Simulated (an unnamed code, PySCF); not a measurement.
Mean bond length (Å) of eight compounds of closed-shell metals: PBE-D3(BJ) beside PBE0-D3(BJ), computed with the unnamed code and PySCF for isolated molecules in the bases named; differences from unrounded values. The eight are the first of their class met in an unordered collection, after screening for sound electronic states; none was chosen by its value. Each level has its own optimised geometry.

```json
[
 {"molecule": "HKO, SMILES [OH][K]", "basis": "def2-TZVPD", "PBE0-D3(BJ)": "1.588"},
 {"molecule": "Al(H)2(F)(HNMe2) (C2H9AlFN), SMILES CNC.[F][AlH2] (of its parts, which are bonded in the computed structure), neutral, multiplicity 1", "basis": "def2-SVP", "PBE0-D3(BJ)": "1.346"},
 {"molecule": "Al(F)2(GeH3) (AlF2GeH3), SMILES [GeH3][Al]([F])[F]", "basis": "def2-SVP", "PBE0-D3(BJ)": "1.730"},
 {"molecule": "Ga(Cl)2(SH) (Cl2GaHS), SMILES [Ga]([SH])([Cl])[Cl]", "basis": "def2-SVP", "PBE0-D3(BJ)": "1.949"},
 {"molecule": "C3H7BeBr, SMILES C[CH](C)[Be][Br]", "basis": "def2-SVP", "PBE0-D3(BJ)": "1.314"},
 {"molecule": "CH6AlBO4, SMILES OB(O)[CH2][Al]([OH])[OH]", "basis": "def2-SVP", "PBE0-D3(BJ)": "1.310"},
 {"molecule": "GaHBr2, SMILES [Br][GaH][Br]", "basis": "def2-SVP", "PBE0-D3(BJ)": "2.035"},
 {"molecule": "Zn(SH)(OSiH3) (H4OSSiZn), SMILES [SH][Zn][O][SiH3]", "basis": "def2-SVP", "PBE0-D3(BJ)": "1.631"}
]
```

**Question.** Estimate the PBE-D3(BJ) values and say how PBE-D3(BJ) differs from PBE0-D3(BJ) over the set. (The exact figures need the calculation; the answer reports its results.)

**Answer.** 
| molecule | PBE-D3(BJ) | difference |
|---|---|---|
| HKO, SMILES [OH][K] | 1.599 | 0.011 |
| Al(H)2(F)(HNMe2) (C2H9AlFN), SMILES CNC.[F][AlH2] (of its parts, which are bonded in the computed structure), neutral, multiplicity 1 | 1.357 | 0.011 |
| Al(F)2(GeH3) (AlF2GeH3), SMILES [GeH3][Al]([F])[F] | 1.742 | 0.012 |
| Ga(Cl)2(SH) (Cl2GaHS), SMILES [Ga]([SH])([Cl])[Cl] | 1.966 | 0.017 |
| C3H7BeBr, SMILES C[CH](C)[Be][Br] | 1.322 | 0.008 |
| CH6AlBO4, SMILES OB(O)[CH2][Al]([OH])[OH] | 1.322 | 0.012 |
| GaHBr2, SMILES [Br][GaH][Br] | 2.051 | 0.016 |
| Zn(SH)(OSiH3) (H4OSSiZn), SMILES [SH][Zn][O][SiH3] | 1.644 | 0.012 |
PBE-D3(BJ) lies below PBE0-D3(BJ) in 0 and above it in 8 of the eight; the mean signed difference is 0.012 and the largest 0.017 Å.
